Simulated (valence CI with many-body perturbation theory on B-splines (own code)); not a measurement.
**Hyperfine factors and g values of Cf LXXXVI**

Computed by relativistic CI+MBPT: three valence electrons over a frozen Dirac-Fock core [Ne], a basis of 11 s, 11 p, 9 d, 7 f, 5 g, 2 h, 1 i functions for each j, with the one-electron correlation potential Σ1, the two-electron term Σ2, the three-electron term Σ3, Breit, model QED; selected CI, second order for the rest (own B-spline code, finite nucleus).

No measured spectrum was set against this ion. As an estimate, large intervals hold to a few tenths of a per cent, small ones and those within an open d or f shell to about a per cent.

A/g_I is the dipole constant over the nuclear g factor μ/I (μ in nuclear magnetons, uniformly magnetised nucleus), B/Q the quadrupole constant per barn. Both hold the static response of the core; the bare values leave it out. Large factors of s and p1/2 electrons are usually good to 5 to 10 %; those of open d and f shells near neutrality can be off by tens of per cent, and small factors of p3/2, d and f electrons come from cancelling terms and can be off by a factor of two or in sign, in half-filled shells by more. B is blank for J = 1/2, where it vanishes, and for nearly pure S terms. Energies count from the lowest level.

Levels are named by their leading jj configuration (3d3/2^4 stands for four electrons in 3d with j = 3/2), which in mixed levels can hold well under half, so a name can repeat and another be missing. Letters in brackets count levels of one name in rising energy.

| Level | E (eV) | g | A/g_I (MHz) | A/g_I bare | B/Q (MHz/b) | B/Q bare |
| --- | --- | --- | --- | --- | --- | --- |
| (3s^2 3p1/2) J=1/2 | 0.0 | 0.628 | 9960000 | 9820000 |  |  |
| (3s 3p1/2^2) J=1/2 | 271.5 | 2.010 | 2.67e+07 | 2.62e+07 |  |  |
| (3s^2 3p3/2) J=3/2 | 1459.9 | 1.308 | 601000 | 597000 | 1290000 | 1280000 |
| (3s 3p1/2 3p3/2) J=3/2 [a] | 1684.3 | 1.583 | 5070000 | 4990000 | 1060000 | 1050000 |
| (3s 3p1/2 3p3/2) J=5/2 | 1711.5 | 1.310 | 7650000 | 7530000 | 1180000 | 1170000 |
| (3s 3p1/2 3p3/2) J=3/2 [b] | 1733.5 | 0.962 | 1180000 | 1170000 | 445000 | 443000 |
| (3s 3p1/2 3p3/2) J=1/2 | 1755.1 | 1.293 | -1.12e+07 | -1.10e+07 |  |  |
| (3s^2 3d3/2) J=3/2 | 1803.8 | 0.841 | -25100 | -9350 | 377000 | 378000 |
| (3s 3p1/2 3d3/2) J=3/2 [a] | 1982.3 | 0.615 | -1800000 | -1760000 | 326000 | 329000 |
| (3p1/2^2 3p3/2) J=3/2 | 2011.2 | 1.141 | 2020000 | 2000000 | 864000 | 857000 |
| (3s 3p1/2 3d3/2) J=5/2 | 2012.0 | 0.993 | 7510000 | 7390000 | 178000 | 183000 |
| (3s 3p1/2 3d3/2) J=1/2 | 2053.4 | 0.413 | -1.17e+07 | -1.15e+07 |  |  |
| (3s 3p1/2 3d3/2) J=3/2 [b] | 2072.7 | 1.254 | 5630000 | 5540000 | 407000 | 405000 |
| (3s^2 3d5/2) J=5/2 | 2081.0 | 1.178 | 167000 | 173000 | 254000 | 256000 |
| (3p1/2^2 3d3/2) J=3/2 | 2309.5 | 0.770 | 329000 | 333000 | 233000 | 239000 |
| (3s 3p1/2 3d5/2) J=5/2 [a] | 2310.8 | 1.339 | 2390000 | 2360000 | 238000 | 240000 |
| (3s 3p1/2 3d5/2) J=7/2 | 2333.7 | 1.215 | 5330000 | 5240000 | 150000 | 154000 |
| (3s 3p1/2 3d5/2) J=5/2 [b] | 2348.3 | 1.023 | -58000 | -43400 | 225000 | 227000 |
| (3s 3p1/2 3d5/2) J=3/2 | 2352.4 | 1.113 | -7020000 | -6880000 | 135000 | 137000 |
| (3p1/2^2 3d5/2) J=5/2 | 2632.9 | 1.178 | 107000 | 121000 | 211000 | 214000 |
| (3s 3p3/2^2) J=5/2 | 3159.7 | 1.432 | 5830000 | 5740000 | 119000 | 117000 |
| (3s 3p3/2^2) J=1/2 | 3214.4 | 1.943 | 2.68e+07 | 2.63e+07 |  |  |
| (3s 3p3/2^2) J=3/2 | 3224.7 | 1.178 | -4640000 | -4550000 | -97600 | -96600 |
| (3s 3p3/2 3d3/2) J=5/2 [a] | 3441.4 | 1.190 | 4200000 | 4130000 | 84600 | 83800 |
| (3p1/2 3p3/2^2) J=3/2 | 3456.4 | 1.413 | 1380000 | 1370000 | -80000 | -80300 |
| (3s 3p3/2 3d3/2) J=1/2 [a] | 3472.6 | 2.056 | 1.77e+07 | 1.74e+07 |  |  |
| (3s 3p3/2 3d3/2) J=3/2 [a] | 3475.3 | 1.234 | 188000 | 197000 | 74200 | 70500 |
| (3s 3p3/2 3d3/2) J=7/2 | 3483.2 | 1.187 | 4190000 | 4130000 | 1500000 | 1490000 |
| (3p1/2 3p3/2^2) J=1/2 | 3483.8 | 0.705 | 3040000 | 3000000 |  |  |
| (3s 3p3/2 3d3/2) J=5/2 [b] | 3489.4 | 1.127 | 882000 | 880000 | 737000 | 730000 |
| (3s 3p3/2 3d3/2) J=3/2 [b] | 3528.9 | 1.005 | 1500000 | 1490000 | -626000 | -619000 |
| (3s 3p3/2 3d3/2) J=5/2 [c] | 3544.1 | 0.993 | -279000 | -261000 | 545000 | 546000 |
| (3s 3p3/2 3d3/2) J=1/2 [b] | 3556.5 | 0.615 | 7500000 | 7380000 |  |  |
| (3p1/2 3p3/2 3d3/2) J=5/2 [a] | 3726.7 | 0.944 | 2620000 | 2580000 | -88500 | -85800 |
| (3p1/2 3p3/2 3d3/2) J=3/2 [a] | 3740.2 | 0.866 | 1470000 | 1450000 | -711000 | -703000 |
| (3s 3p3/2 3d5/2) J=9/2 | 3741.3 | 1.308 | 3240000 | 3190000 | 1550000 | 1540000 |
| (3p1/2 3p3/2 3d3/2) J=1/2 [a] | 3745.1 | 0.166 | 5030000 | 4950000 |  |  |
| (3p1/2 3p3/2 3d3/2) J=7/2 | 3752.5 | 0.991 | 1790000 | 1770000 | 1480000 | 1470000 |
| (3s 3p3/2 3d5/2) J=5/2 [a] | 3772.8 | 1.332 | 4960000 | 4890000 | -700000 | -692000 |
| (3s 3d3/2^2) J=3/2 | 3778.9 | 0.853 | -2670000 | -2610000 | 74100 | 72000 |

The run behind this needed 94 s on one thread of Arm Neoverse V1. The host was shared, so the time is rough.
